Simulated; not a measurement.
The erbium ion Er2+, configuration [Kr] 4d10 4f12 5s2 5p5 6p1 (not the ground configuration).

Method: scalar-relativistic Kohn-Sham, r2SCAN, spin-polarised, spherical densities, finite nucleus; open shells are filled with parallel spins first (spin-orbit coupling, left out, can overturn this in heavy ions); meta-GGA in the generalised Kohn-Sham scheme; Fermi nuclear charge, rms radius 5.2516 fm; computed with a radial shooting solver on a logarithmic mesh with Libxc functionals.

Energy parts (hartree):
total: -13084.5572
kinetic: 14184.0284
electron-nucleus: -32061.0528
Hartree: 5069.9719
exchange-correlation: -277.5047

Orbitals (lengths in bohr, moments of r in powers of bohr):
orbital,occ.,eigenvalue (hartree),<r^4>,<1/r>
1s up,1,-2111.837,8.655e-07,77.54
1s down,1,-2111.832,8.655e-07,77.54
2s up,1,-356.2821,0.0001344,18.07
2s down,1,-356.2811,0.0001344,18.07
2p up,3,-315.0993,0.0001023,16.67
2p down,3,-315.0959,0.0001023,16.67
3s up,1,-80.75619,0.005059,6.673
3s down,1,-80.71465,0.005052,6.676
3p up,3,-68.16495,0.005355,6.228
3p down,3,-68.12255,0.005347,6.230
3d up,5,-52.38863,0.004219,5.894
3d down,5,-52.35521,0.004209,5.896
4s up,1,-16.75777,0.1239,2.804
4s down,1,-16.66703,0.1239,2.803
4p up,3,-12.59981,0.1641,2.567
4p down,3,-12.50987,0.1639,2.566
4d up,5,-7.00561,0.2580,2.265
4d down,5,-6.91440,0.2575,2.265
4f up,7,-0.92520,2.025,1.669
4f down,5,-0.83406,2.190,1.661
5s up,1,-2.77489,4.388,1.067
5s down,1,-2.68047,4.527,1.059
5p up,3,-1.78720,8.510,0.9018
5p down,2,-1.70858,8.861,0.8911
6p up,1,-0.47772,402.7,0.3178

The highest occupied level is 6p up at -12.999 eV. Spin moment in Bohr magnetons: 4.

Cost: the run behind this took 0.25 s on one thread (processor not recorded).
